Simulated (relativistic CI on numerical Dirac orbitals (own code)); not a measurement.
# One change at a time: Ds⁴²⁺

Base calculation: Dirac-Coulomb-Breit CI, KLI orbitals optimised for each configuration, QED by a radiative potential, unscaled Slater integrals.

Configurations in the expansion (outside the closed core [Kr] 4d10 4f14): 5s2 5p6, 5s2 5p5 5d, 5s2 5p5 5f, 5s 5p6 5d, 5s2 5p5 5g, 5s 5p6 5f, 5s2 5p5 6s, 5s 5p6 5g, 5p6 5d2, 5p5 5d3, 5p5 5d2 5f, 5p5 5d2 5g, 5p5 5d2 6s. Double excitations out of closed p, d and f shells are left out; levels of such configurations are missing from the list, as are those of other unlisted configurations, and high levels can miss mixing partners.

The lowest level and the first level of each name with at least 55 % of one term (blank where a level has no safe partner in the second run):

```tsv
Level	Base (eV)	Shift (eV)
5s2 5p6 1S_0	0.000	0.000
5s2 5p5 5d 3P°_0	154.362	-0.019
5s2 5p5 5d 3P°_1	159.342	-0.020
5s2 5p5 5d 3F°_3	161.069	+0.157
5s2 5p5 5d 3F°_4	195.725	+0.264
5s2 5p5 5d 3D°_3	202.524	+0.001
5s2 5p5 5d 1P°_1	218.915	+0.021
5s2 5p5 5d 3F°_2	388.330	+0.406
5s2 5p5 5f 3D_1	399.902	+1.588
5s2 5p5 5f 3D_2	404.753	+0.948
5s2 5p5 5f 3G_4	405.789	+0.122
5s2 5p5 5f 3G_5	413.673	+0.170
5s2 5p5 5f 3F_4	419.548	+0.024
5s2 5p5 5f 1D_2	422.708	+0.258
5s2 5p5 6s 3P°_2	491.243	
5s2 5p5 6s 1P°_1	493.526	
5s 5p6 5d 3D_1	509.115	
5s 5p6 5d 3D_2	511.331	
5s 5p6 5d 3D_3	545.344	
5s 5p6 5d 1D_2	551.633	
5s2 5p5 5g 3F°_2	609.408	
5s2 5p5 5g 3F°_3	612.398
```

At this charge energies of transitions that change n are usually good to better than 1 %, and those within a shell (Δn = 0) to a few per cent.

Problem. One thing was changed in a second run, which moved the levels as shown. Which?
A. only the first 3 configurations
B. Breit term removed
C. QED terms removed

Solution. A. Only the first 3 configurations. With fewer configurations the levels that remain lose their mixing partners.

LS names give the leading component of a level, which can be under half, so a name can repeat, a term be missing and a line seem to break the LS rules.

Cost: of two timed runs behind this, the shorter needed 0.19 s of wall time and the longer 1.2 s, on one thread of Arm Neoverse V2. The hosts were shared, so the times are rough.
